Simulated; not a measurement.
The astatine ion At66+, 19 electrons, occupied as [Ar] 3d1.

Calculated with a radial shooting solver on a logarithmic mesh with Libxc functionals: scalar-relativistic Kohn-Sham, SCAN, spin-polarised, spherical densities, finite nucleus; open shells are filled with parallel spins first (spin-orbit coupling, left out, can overturn this in heavy ions); meta-GGA in the generalised Kohn-Sham scheme; Fermi nuclear charge, rms radius 5.5391 fm.

Energy parts (eV):
| part | energy |
|---|---|
| total | -489578.79 |
| kinetic | 575289.31 |
| electron-nucleus | -1110340.85 |
| Hartree | 51441.46 |
| exchange-correlation | -5968.71 |

Orbitals (lengths in bohr, moments of r in powers of bohr; r(max) is where P^2 peaks):
orbital  occ.  eigenvalue (eV)    r(max)      <r>      <r^2>
1s up       1        -101228.2  0.009300  0.01529  0.0003252
1s down     1        -101227.9  0.009300  0.01529  0.0003252
2s up       1        -22559.17   0.05412  0.06381   0.004829
2s down     1        -22549.38   0.05411  0.06379   0.004826
2p up       3        -19973.47   0.04535  0.05827   0.004147
2p down     3        -19965.52   0.04534  0.05825   0.004143
3s up       1        -8774.543    0.1479   0.1567    0.02803
3s down     1        -8763.781    0.1480   0.1568    0.02807
3p up       3        -8020.570    0.1473   0.1567    0.02839
3p down     3        -8009.821    0.1473   0.1568    0.02843
3d up       1        -7413.110    0.1178   0.1395    0.02244

The highest occupied level is 3d up at -7413.1 eV. The density falls to 0.001 e/bohr^3 at r = 0.51 bohr. For comparison, the ionisation energy in NIST's Atomic Spectra Database is 7570 eV (theoretical). In exact Kohn-Sham theory the highest level is minus the ionisation energy, but local and semilocal functionals leave it too shallow, through self-interaction and a potential that decays too fast; potentials with the right tail come closer. Summed over all electrons, <r^2> = 0.2842 bohr^2, which gives a Langevin (diamagnetic) susceptibility term of -0.225 x 10^-6 cm^3/mol.

Empty levels of this run are not shown, since the potential may be unsettled where no density lies.

The calculation behind this took 0.14 s on one thread (processor not recorded).
